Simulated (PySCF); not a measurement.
## Which determinant of AtC lies lowest?

Unrestricted PBE0; At cc-pVTZ-PP with ECP60, C cc-pVTZ; scalar-relativistic core potentials (PySCF 2.14). Outer shells of the fragments: At 5d10 6s2 6p5; C 2s2 2p2.

Followed along the bond (rough minima from three points):

```
2Ms+1   unpaired  ⟨S²⟩ at the start  R at minimum (Å)  Te (eV)
    2        π ↑               0.76              2.14     0.00
    4  σ ↑, π ↑↑               3.76              2.14     1.49
```

Solutions found at the starting distance of 2.135 Å, counted from the lowest of them; the search is not exhaustive and high or unbound solutions are not listed, so other states can lie among these:

```
2Ms+1   unpaired   term  E (eV)  ⟨S²⟩  ⟨Lz²⟩  μ (D)
    2        π ↑     ²Π    0.00  0.76   1.02  -1.85
    4  σ ↑, π ↑↑    ⁴Σ⁻    1.49  3.76   0.00  -1.41
    2  σ ↑, π ↑↓  mixed    2.43  1.76   2.02  -1.94
    2  σ ↓, π ↑↑  mixed    2.48  1.78   0.00  -2.11
    4      π ↑↑↑     ⁴Π    2.68  3.76   1.01  -3.89
    2      π ↑↑↓  mixed    3.07  1.76   3.02  -3.87
```

A term symbol is given only where ⟨S²⟩ and ⟨Lz²⟩ are close to those of a pure state; real π, δ and φ orbitals otherwise mix terms. A positive dipole means At(−)C(+).

These are scalar-relativistic numbers at best; spin–orbit coupling would shift them, the dissociation energy most. Counting both spins, an empty level lies below a filled one in some of these solutions, because spin and occupation are held.

Timing: the PySCF run behind this (2 atoms in its input) took 5.6 s on 4 threads of Arm Neoverse V1. The host was shared with other jobs, which can slow a run.
